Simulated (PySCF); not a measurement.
diethyl ether (C4H10O), singlet, at a GFN2-xTB geometry. Base run: SVWN5/6-31G run with PySCF.

Here is a job for PySCF.
```python
from pyscf import gto, scf, dft

mol = gto.M(
    atom='''
C     2.31099308    0.42947687   -0.10128155
C     0.80676931    0.65277486   -0.11329295
O     0.18012005   -0.51769505    0.36600134
C    -1.20070496   -0.39678232    0.60942448
C    -2.05442706   -0.30045813   -0.65468708
H     2.64565363    0.21459523    0.90971363
H     2.56088994   -0.41747000   -0.73389738
H     2.82210012    1.31514652   -0.46862766
H     0.54182713    1.50676941    0.53119730
H     0.47267038    0.88141791   -1.13611301
H    -1.39403805    0.47580067    1.25400926
H    -1.46353949   -1.30328974    1.16144758
H    -3.10574212   -0.36144243   -0.38710070
H    -1.81234563   -1.12013823   -1.32655824
H    -1.88421869    0.64010331   -1.17305903
''',
    basis='6-31g',
    verbose=4,
)

mf = dft.RKS(mol)
mf.xc = 'lda,vwn'
mf.kernel()
```

The base run was repeated with changes; each row names its change, and settings that it needs were set with it.

```json
[
 {"change": "base", "ΔE vs base (µEh)": "0.0", "SCF cycles": "9", "outcome": "converged"},
 {"change": "conv_tol = 1e-6", "ΔE vs base (µEh)": "0.1", "SCF cycles": "7", "outcome": "converged"},
 {"change": "DIIS = EDIIS", "ΔE vs base (µEh)": "-", "SCF cycles": "50", "outcome": "not converged"},
 {"change": "init_guess = 1e", "ΔE vs base (µEh)": "0.0", "SCF cycles": "15", "outcome": "converged"},
 {"change": "conv_tol_grad = 1e-3", "ΔE vs base (µEh)": "0.0", "SCF cycles": "9", "outcome": "converged"},
 {"change": "conv_tol = 1e-7", "ΔE vs base (µEh)": "0.0", "SCF cycles": "8", "outcome": "converged"},
 {"change": "DIIS = ADIIS", "ΔE vs base (µEh)": "0.0", "SCF cycles": "17", "outcome": "converged"},
 {"change": "diis_space = 12", "ΔE vs base (µEh)": "0.0", "SCF cycles": "9", "outcome": "converged"},
 {"change": "init_guess = vsap", "ΔE vs base (µEh)": "0.0", "SCF cycles": "13", "outcome": "converged"},
 {"change": "conv_tol = 1e-11", "ΔE vs base (µEh)": "0.0", "SCF cycles": "12", "outcome": "converged"},
 {"change": "damp = 0.5; diis_start_cycle = 5", "ΔE vs base (µEh)": "0.0", "SCF cycles": "12", "outcome": "converged"},
 {"change": "diis_space = 4", "ΔE vs base (µEh)": "0.0", "SCF cycles": "10", "outcome": "converged"},
 {"change": "solver = newton; init_guess = 1e", "ΔE vs base (µEh)": "0.0", "SCF cycles": "-", "outcome": "converged"}
]
```
